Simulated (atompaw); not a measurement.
## radium: one change to a PAW (atompaw) potential, before and after

radium (Ra), PAW, made with atompaw 4.2.0.5 (PBE, scalar-relativistic). Core [Xe] 4f14 5d10, reference 6s2 6p6 6d0 7s0 7p0 (charge +2). Waves: 6s (bound): rc 2.75 bohr; 7s (bound, empty): rc 3.00 bohr; 6p (bound): rc 3.00 bohr; 7p (bound, empty): rc 3.00 bohr; 6d (bound, empty): rc 3.00 bohr; 6d channel at 3.8 Ry: rc 3.00 bohr. Local part: bessel scheme, radius 2.05 bohr. Core correction: smooth core density matched at 3.00 bohr. Augmentation charge: sinc compensation charge, radius 2.20 bohr; PAW radius 3.00 bohr; waves and projectors: custom rrkj gramschmidtortho.

All-electron outer shells of the reference configuration (PBE, scalar-relativistic, ld1.x):

| shell | level (eV) | outermost node (bohr) | outermost maximum (bohr) |
| --- | --- | --- | --- |
| 5d | -81.59 | 0.46 | 0.88 |
| 6s | -47.24 | 0.86 | 1.53 |
| 6p | -28.66 | 0.98 | 1.82 |
| 7s | -12.59 | 1.97 | 3.62 |
| 6d | -11.67 | 1.22 | 2.68 |
| 7p | -8.62 | 2.44 | 4.53 |

Change: all radii scaled by about 1.20 (s 3.30, p 3.60, d 3.60 bohr); local potential bessel scheme, radius 2.46 bohr; augmentation sinc compensation charge, radius 2.64 bohr; PAW radius 3.60 bohr; waves and projectors: custom rrkj gramschmidtortho; core correction smooth core density matched at 3.60 bohr.

Cutoffs: the cutoffs (Ry, on a coarse ladder) from which the occupation-weighted sum of valence levels, in a spherical-Bessel basis at the reference potential, stays within 10 and 1 mRy of its value at 400 Ry; they do not see the model core or the augmentation charge, which bear on the density cutoff.

Question: What does the change do?

Answer: The potential gets softer (8 Ry and 15 Ry → 6 Ry and 10 Ry); neither file shows a bound ghost. A larger radius leaves more room for a smooth pseudo-wave, so fewer plane waves are needed.

```
                            quantity                    base                 changed
                       cutoff, loose                    8 Ry                    6 Ry
                       cutoff, tight                   15 Ry                   10 Ry
                        bound ghosts                    none                    none
lowest overlap eigenvalue by channel  s 0.06, p 0.07, d 0.87  s 0.46, p 0.73, d 0.81
```

 The cutoffs see the waves, projectors and local potential, not the compensation charge or the core.

Time and hardware: of two timed runs behind this, the shorter took 6.5 s of wall time and the longer 7.1 s, on one thread (processor not recorded).
